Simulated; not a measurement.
Question: Valence configurations of Db (all share [Rn]). All-electron calculation, Dirac Kohn-Sham, PBE, spin-unpolarised, spherical densities, finite nucleus; open shells fill j = l - 1/2 first; Fermi nuclear charge, rms radius 5.96 fm (estimated from 0.836 A^(1/3) + 0.57 fm). Program: a radial shooting solver on a logarithmic mesh with Libxc functionals. Order these by energy: 5f14 6d3 7p2; 5f14 6d2 7s2 7p1; 5f13 6d4 7s2; 5f11 6d7 7s1; 5f12 6d6 7s1; 5f14 6d3 7s1 7p1; 5f14 6d3 7s2; 5f14 6d4 7s1; 5f14 6d1 7s2 7p2; 5f14 6d2 7s1.5 7p1.5.

Answer: From the lowest, in eV above it: 5f14 6d3 7s2 0.000; 5f14 6d2 7s2 7p1 1.656; 5f14 6d4 7s1 3.015; 5f14 6d2 7s1.5 7p1.5 3.921; 5f14 6d3 7s1 7p1 4.194; 5f14 6d1 7s2 7p2 4.265; 5f14 6d3 7p2 8.548; 5f13 6d4 7s2 19.537; 5f12 6d6 7s1 47.749; 5f11 6d7 7s1 76.782. NIST lists [Rn] 5f14 6d3 7s2 as the ground configuration; this level of theory agrees among the configurations tried. The energies are those of spherical spin-averaged densities, not of single terms.

Run times: 10 timed runs behind this took 0.24 to 0.25 s of wall time each (median 0.25 s), on one thread (processor not recorded).
